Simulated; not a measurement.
fac-Ir(salicylaldiminate)3 (C₂₁H₁₈IrN₃O₃). Charge 0, multiplicity 1. Geometry PBE-D4/def2-SVP, basis def2-TZVP.

```tsv
run	HOMO (eV)	LUMO (eV)
A	-4.65	-2.31
B	-7.76	0.37
C	-5.48	-1.61
D	-4.51	-2.40
```

In the def2 sets Ir takes a core potential; there is no spin–orbit coupling. LC-ωPBE has ω = 0.4 bohr⁻¹. Single mean-field runs in def2-TZVP are fitted with def2-universal-jkfit. No other spin state of charge 0 was run. Another isomer (singlet) lies 0.09 eV lower at PBE0-D4/def2-TZVP; other spin states weren't run for this one.

Task: The runs used LC-ωPBE, PBE, PBE0, r2SCAN. Estimate which is which.

Result: A r2SCAN (0 % exact exchange); B LC-ωPBE (range-separated); C PBE0 (25 % exact exchange); D PBE (0 % exact exchange). Exact exchange lowers occupied and raises empty levels; among semilocal functionals meta-GGAs tend to open the gap a little, and such runs are hard to tell apart. The gap grows from 2.12 eV (PBE) to 8.14 eV (LC-ωPBE). The restricted singlet is unstable towards broken spin symmetry in Hartree–Fock (as tested in another run); at r2SCAN-D4/def2-TZVP, LC-ωPBE/def2-TZVP, PBE0-D4/def2-TZVP, PBE-D4/def2-TZVP this wasn't settled.

Timing: 4 timed runs behind this (inputs of 46 atoms) needed 10 to 14 s of wall time each, on one NVIDIA H100 GPU, with 4 threads of AMD EPYC 7R13. For example: LC-wPBE/def2-TZVP single point, 10 s; PBE0-D4/def2-TZVP single point, 14 s. This isn't a like-for-like benchmark. The hosts and some GPUs were shared, and the program was a development build.
